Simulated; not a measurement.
Reactions of `C=CC(=O)O`.

Isolated molecules relaxed with PBE0-D4/def2-TZVP; ΔE leaves out vibrations. CBS: MP2 limit from def2 TZ/QZ plus the TZ coupled-cluster correction, frozen cores. This one scheme is used for every species. Functionals use def2-TZVPP. def2 core potentials past Kr. For Sn outer-core shells are correlated without core-valence functions, which leaves a few kJ/mol of doubt a bond. One conformer a species, not always the lowest.

```json
{"reaction": "`C=CC(=O)O` + `[CH3][SnH2][F]` → `C=[CH][SnH]([CH3])[F]` + `O=CO`", "CCSD(T)/CBS(def2) (kcal/mol)": "?"}
{"reaction": "`C=CC(=O)O` + `CCOC(=O)CC` → `C=CCCC(=O)OCC` + `O=CO`", "CCSD(T)/CBS(def2) (kcal/mol)": "6.4"}
{"reaction": "`C=CC(=O)O` + `CCCCO` → `C=CC(=O)OCCCC` + H₂O", "CCSD(T)/CBS(def2) (kcal/mol)": "-4.5"}
{"reaction": "`C=CC(=O)O` + `O[SiH2][SiH3]` → `O=C(O)O[SiH2][SiH3]` + `C=C`", "CCSD(T)/CBS(def2) (kcal/mol)": "-0.9"}
```

(1) Fill in the missing values. (Estimate.)

Largest T1 diagnostic: 0.016, for `O=CO`.

Answers

(1) Computed: `C=CC(=O)O` + `[CH3][SnH2][F]` → `C=[CH][SnH]([CH3])[F]` + `O=CO`: +0.9 kcal/mol.

Wall times of runs on species here: PBE0-D4/def2-TZVP vibrational analysis (8 runs), 0.8 s to 3.7 min each. They ran on 2 to 4 threads of various AMD EPYC and Arm Neoverse processors (where recorded). Some shared hosts; development build.
